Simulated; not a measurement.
The protactinium ion Pa55+, 36 electrons, occupied as [Kr] (the NIST ground configuration).

All-electron calculation, non-relativistic Kohn-Sham, LB94 model potential, spin-polarised, spherical densities, point nucleus; relativity is left out, which matters for an element this heavy. Program: a radial shooting solver on a logarithmic mesh with Libxc functionals.

Energy parts (hartree):
part                   energy
kinetic            22703.5101
electron-nucleus  -49280.0322
Hartree             4198.4415
(The LB94 potential has no energy functional, so no total or exchange-correlation energy is given.)

Orbitals (lengths in bohr, moments of r in powers of bohr; r(90%) holds 90 % of the orbital's charge):
| orbital | occ. | eigenvalue (hartree) | <1/r> | r(90%) | <r^2> |
|---|---|---|---|---|---|
| 1s | 2 | -3728.526 | 90.48 | 0.0295 | 0.0003684 |
| 2s | 2 | -737.3588 | 21.48 | 0.106 | 0.005640 |
| 2p | 6 | -717.3309 | 21.53 | 0.0943 | 0.004140 |
| 3s | 2 | -263.2686 | 8.604 | 0.246 | 0.03286 |
| 3p | 6 | -253.7616 | 8.567 | 0.238 | 0.02990 |
| 3d | 10 | -236.3539 | 8.498 | 0.213 | 0.02250 |
| 4s | 2 | -130.0316 | 4.386 | 0.464 | 0.1220 |
| 4p | 6 | -125.7265 | 4.348 | 0.461 | 0.1189 |

The highest occupied level is 4p at -3421.2 eV. Summed over all electrons, <r^2> = 1.464 bohr^2, which gives a Langevin (diamagnetic) susceptibility term of -1.16 x 10^-6 cm^3/mol. The electron density at the nucleus is 5.447e+05 e/bohr^3. For comparison, the ionisation energy in NIST's Atomic Spectra Database is 3488 eV (theoretical). In exact Kohn-Sham theory the highest level is minus the ionisation energy, but local and semilocal functionals leave it too shallow, through self-interaction and a potential that decays too fast; potentials with the right tail come closer. The density falls to 0.001 e/bohr^3 at r = 0.84 bohr.

Run time: the calculation behind this took 0.13 s (wall time) on one thread (processor not recorded).
